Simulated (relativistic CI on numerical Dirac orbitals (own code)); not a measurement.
Calculated levels, Cn18+

Calculated at this level of theory: Dirac-Coulomb-Breit CI, separate exchange-only KLI orbitals for each configuration, a model potential for QED, unscaled Slater integrals (own radial code, finite nucleus).

Configuration list (outside the closed core [Xe] 4f14 5d10 6p6): 5f⁸6s², 5f¹⁰, 5f⁹6s, 5f⁷6s²7s, 5f⁹7s, 5f⁶6s²7s², 5f⁸7s². Levels of other configurations are missing.

The lowest level is 5f⁸6s² ⁵G6, with 34 % of that term; Hund's rules for 5f⁸6s² give ⁷F with J = 6, of which the calculation keeps J, while another term leads.

```tsv
No.	Configuration	Term	J	E (eV)	%	Next component (%)	Landé g	jj configuration (%)
1	5f⁸6s²	⁵G	6	0.0000	34	28 ⁷F	1.289	5f7/2^2 (79)
2	5f⁸6s²	⁵D	4	0.8202	26	24 ³F	1.282	5f7/2^2 (85)
3	5f⁸6s²	³P	2	2.9214	25	21 ⁵D	1.317	5f7/2^2 (77)
4	5f⁸6s²	⁷F	5	4.7153	50	26 ⁵G	1.367	5f5/2^5 5f7/2^3 (80)
5	5f⁸6s²	³P	0	5.2896	32	32 ⁵D		5f7/2^2 (50)
6	5f⁸6s²	⁷F	3	5.4918	36	25 ⁵D	1.345	5f5/2^5 5f7/2^3 (83)
7	5f⁸6s²	⁷F	6	5.6052	33	19 ³K	1.141	5f5/2^5 5f7/2^3 (70)
8	5f⁸6s²	⁷F	1	6.6604	39	37 ⁵D	1.344	5f5/2^5 5f7/2^3 (77)
9	5f⁸6s²	³H	4	7.1742	22	21 ⁵D	1.108	5f5/2^5 5f7/2^3 (78)
10	5f⁸6s²	³M	10	7.8731	38	37 ⁵L	1.107	5f5/2^5 5f7/2^3 (94)
11	5f⁸6s²	³I	7	7.9372	25	22 ³K	1.109	5f5/2^5 5f7/2^3 (96)
12	5f⁸6s²	⁵H	5	8.7599	18	16 ³H	1.113	5f5/2^5 5f7/2^3 (89)
13	5f⁸6s²	³K	8	8.8231	32	20 ⁵I	1.104	5f5/2^5 5f7/2^3 (92)
14	5f⁸6s²	⁵K	9	9.2869	26	24 ³L	1.110	5f5/2^5 5f7/2^3 (89)
15	5f⁸6s²	³G	3	9.2871	19	19 ⁵G	0.965	5f5/2^5 5f7/2^3 (86)
16	5f⁸6s²	³H	5	9.5939	22	22 ⁵G	1.137	5f5/2^5 5f7/2^3 (95)
17	5f⁸6s²	³H	6	9.6123	26	17 ³I	1.077	5f5/2^5 5f7/2^3 (90)
18	5f⁸6s²	³F	2	9.9128	37	29 ⁵G	0.787	5f5/2^5 5f7/2^3 (74)
19	5f⁸6s²	³I	7	10.3853	29	21 ³K	1.087	5f5/2^5 5f7/2^3 (92)
20	5f⁸6s²	⁷F	4	10.4557	41	19 ⁵G	1.327	5f5/2^4 5f7/2^4 (63)
21	5f⁸6s²	⁷F	2	10.6507	26	15 ⁵P	1.350	5f5/2^4 5f7/2^4 (42)
22	5f⁸6s²	⁵D	3	11.2135	31	16 ⁵P	1.334	5f5/2^5 5f7/2^3 (84)
23	5f⁸6s²	³H	6	11.5099	19	19 ⁵H	1.110	5f5/2^5 5f7/2^3 (66)
24	5f⁸6s²	⁵F	4	11.5154	23	21 ⁵D	1.289	5f5/2^5 5f7/2^3 (51)
25	5f⁸6s²	³D	2	11.5592	16	14 ⁵P	1.357	5f5/2^5 5f7/2^3 (71)
26	5f⁸6s²	³H	4	11.8169	34	19 ¹G	0.920	5f5/2^5 5f7/2^3 (86)
27	5f⁸6s²	³K	8	12.1037	33	24 ⁵K	1.097	5f5/2^5 5f7/2^3 (84)
28	5f⁸6s²	³H	5	12.1532	25	17 ³I	1.117	5f5/2^5 5f7/2^3 (51)
29	5f⁸6s²	⁷F	0	12.3480	46	27 ³P		5f5/2^4 5f7/2^4 (67)
30	5f⁸6s²	³H	6	12.5180	23	18 ⁵G	1.139	5f5/2^4 5f7/2^4 (65)
31	5f⁸6s²	³P	2	12.6963	43	18 ⁵F	1.231	5f5/2^4 5f7/2^4 (48)
32	5f⁸6s²	⁵F	1	12.8350	34	27 ³D	0.742	5f5/2^5 5f7/2^3 (72)
33	5f⁸6s²	³G	5	13.2280	27	14 ¹H	1.133	5f5/2^5 5f7/2^3 (51)
34	5f⁸6s²	⁵H	7	13.4908	36	29 ⁵L	1.101	5f5/2^4 5f7/2^4 (80)
35	5f⁸6s²	³P	0	13.8133	40	32 ⁵D		5f5/2^5 5f7/2^3 (45)
36	5f⁸6s²	³I	7	13.8551	27	22 ⁵H	1.131	5f5/2^5 5f7/2^3 (69)
37	5f⁸6s²	⁵L	8	14.2211	45	23 ⁵I	1.109	5f5/2^4 5f7/2^4 (91)
38	5f⁸6s²	⁵L	10	14.2277	39	29 ³O	1.050	5f5/2^4 5f7/2^4 (93)
39	5f⁸6s²	³F	3	14.2395	27	19 ³D	1.129	5f5/2^5 5f7/2^3 (58)
40	5f⁸6s²	⁵L	9	14.2800	50	20 ³M	1.099	5f5/2^4 5f7/2^4 (86)
41	5f⁸6s²	⁵H	6	14.2925	32	20 ³I	1.089	5f5/2^4 5f7/2^4 (61)
42	5f⁸6s²	³F	3	14.4901	23	22 ¹F	1.086	5f5/2^4 5f7/2^4 (48)
43	5f⁸6s²	⁵I	4	14.5245	25	23 ⁵G	0.999	5f5/2^4 5f7/2^4 (87)
44	5f⁸6s²	³G	4	14.9858	17	17 ⁵G	1.068	5f5/2^4 5f7/2^4 (62)
45	5f⁸6s²	³D	1	15.0037	69	10 ⁵D	0.714	5f5/2^5 5f7/2^3 (79)
46	5f⁸6s²	⁵I	5	15.1058	21	21 ⁵G	1.053	5f5/2^4 5f7/2^4 (91)
47	5f⁸6s²	⁵H	6	15.1846	22	17 ⁵I	1.052	5f5/2^4 5f7/2^4 (68)
48	5f⁸6s²	⁵H	3	15.6852	41	20 ⁵G	0.787	5f5/2^4 5f7/2^4 (85)
49	5f⁸6s²	³N	11	15.7143	52	48 ³O	1.048	5f5/2^4 5f7/2^4 (100)
50	5f⁸6s²	³O	12	15.7629	68	32 ¹Q	1.054	5f5/2^4 5f7/2^4 (99)
51	5f⁸6s²	³M	8	15.8590	26	26 ¹L	1.053	5f5/2^4 5f7/2^4 (93)
52	5f⁸6s²	⁵G	6	15.9018	20	15 ⁵I	1.071	5f5/2^4 5f7/2^4 (91)
53	5f⁸6s²	⁵K	9	15.9165	40	27 ³N	1.063	5f5/2^4 5f7/2^4 (96)
54	5f⁸6s²	⁵G	2	16.0634	24	20 ³F	0.967	5f5/2^4 5f7/2^4 (66)
55	5f⁸6s²	⁵I	7	16.1721	36	22 ³K	1.081	5f5/2^4 5f7/2^4 (88)
56	5f⁸6s²	⁵G	3	16.1840	23	16 ³G	1.009	5f5/2^4 5f7/2^4 (55)
57	5f⁸6s²	³F	2	16.2526	30	24 ⁵G	0.884	5f5/2^5 5f7/2^3 (48)
58	5f⁸6s²	³F	4	16.2534	23	16 ³G	1.108	5f5/2^4 5f7/2^4 (52)
59	5f⁸6s²	⁵P	1	16.2616	36	29 ⁵D	1.541	5f5/2^4 5f7/2^4 (81)
60	5f⁸6s²	⁵I	5	16.3814	30	22 ³H	1.013	5f5/2^4 5f7/2^4 (85)
61	5f⁸6s²	³G	4	16.4895	33	24 ³H	1.036	5f5/2^4 5f7/2^4 (57)
62	5f⁸6s²	³M	10	16.8975	70	21 ³N	1.071	5f5/2^4 5f7/2^4 (99)
63	5f⁸6s²	³H	5	16.9433	29	25 ³I	1.010	5f5/2^4 5f7/2^4 (61)
64	5f⁸6s²	⁵H	4	16.9709	30	22 ⁵G	1.071	5f5/2^4 5f7/2^4 (80)
65	5f⁸6s²	³F	3	17.0241	19	19 ⁵P	1.172	5f5/2^4 5f7/2^4 (56)
66	5f⁸6s²	⁵H	7	17.1012	32	27 ⁵K	1.121	5f5/2^4 5f7/2^4 (93)
67	5f⁸6s²	⁵F	2	17.1207	24	19 ⁵D	1.301	5f5/2^4 5f7/2^4 (83)
68	5f⁸6s²	³P	1	17.1986	32	29 ⁵D	1.222	5f5/2^4 5f7/2^4 (63)
69	5f⁸6s²	³H	6	17.4520	18	16 ³K	1.034	5f5/2^4 5f7/2^4 (83)
70	5f⁸6s²	³K	8	17.4977	45	32 ³L	1.046	5f5/2^4 5f7/2^4 (98)
```

Energies count from the lowest computed level. Filled j subshells are mostly left out of the jj labels.

The mean weight of the leading LS term, summed over parents, in these 70 levels is 32 %, and that of the leading jj configuration (from the same eigenvectors) 76 %, so jj coupling describes them better and the LS labels are nominal.

At this charge energies of transitions that change n are usually good to better than 1 %, and those within a shell (Δn = 0) to a few per cent. Terms inside the open d or f shell come out 10 to 20 % too wide with unscaled integrals.

LS names give the leading component of a level, which can be under half, so a name can repeat, a term be missing and a line seem to break the LS rules.

The calculation behind this took 2.3 s of wall time on one thread (processor not recorded).
